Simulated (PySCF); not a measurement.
Species: C₂H₁₀O₃Si₂.
SMILES with atom numbers: `[CH3:1][O:2][SiH2:3][O:4][CH2:5][O:6][SiH3:7]` (hydrogens: H8, H9, H10 on C1; H11, H12 on Si3; H13, H14 on C5; H15, H16, H17 on Si7)

Method used: PBE0-D3(BJ)/def2-SVP geometry optimisation, gas phase in PySCF.

Question: List the bond lengths, angles and torsions at this level.

Answer: 
```
                     bond  length (Å)
                    C1–O2       1.399
                   O2–Si3       1.652
                   Si3–O4       1.659
                    O4–C5       1.400
                    C5–O6       1.380
                   O6–Si7       1.677
     C1–H8, C1–H9, C1–H10       1.104
         Si3–H11, Si3–H12       1.491
           C5–H13, C5–H14       1.107
Si7–H15, Si7–H16, Si7–H17       1.492
```

Bonds in one row agree within 0.01 Å and their mean is given. A selection of angles:
```
      angle  degrees
   O2–C1–H8    108.9
   O2–C1–H9    112.2
   H8–C1–H9    107.9
  C1–O2–Si3    126.9
  O2–Si3–O4    108.4
 O2–Si3–H11    110.4
 O4–Si3–H11    106.9
H11–Si3–H12    112.2
  Si3–O4–C5    126.9
   O4–C5–O6    110.0
  O4–C5–H13    110.1
  O6–C5–H13    110.1
  O6–C5–H14    108.4
 H13–C5–H14    108.7
  C5–O6–Si7    122.6
 O6–Si7–H15    111.2
 O6–Si7–H16    104.3
 O6–Si7–H17    113.1
H15–Si7–H16    109.5
```

Dihedral angles: C1–O2–Si3–O4 159° (antiperiplanar); O2–Si3–O4–C5 80° (synclinal); Si3–O4–C5–O6 140° (anticlinal); O4–C5–O6–Si7 -27° (synperiplanar). The mirror-image conformer, all signs reversed, is as good.

The O–Si distances run from 1.652 Å (O2–Si3, drawn single) to 1.677 Å (O6–Si7, drawn single), a spread of 0.025 Å. Si3 (oxygen-bound silicon) is tetrahedral (angles from 106.9° to 112.2°). O6 (silyl ether oxygen) is bent (angle 122.6°). Si7 (oxygen-bound silicon) is distorted tetrahedral (angles from 104.3° to 113.1°). Of the pairs four or more bonds apart, Si3···Si7 is among the closest relative to their van der Waals radii: 4.12 Å, 98 % of the sum of Bondi's values. O4 (silyl ether oxygen) is bent (angle 126.9°).

Point group: C1 (no symmetry element, even within 0.4 Å). No PBE0-D3(BJ)/def2-SVP frequencies stand behind this structure, so it isn't proved a minimum. The numbers are those of one conformer.

Hardware: Arm Neoverse N1, one thread, shared host. Cost: 6.5 min, 0.62 GiB resident at most. This is the geometry optimisation.
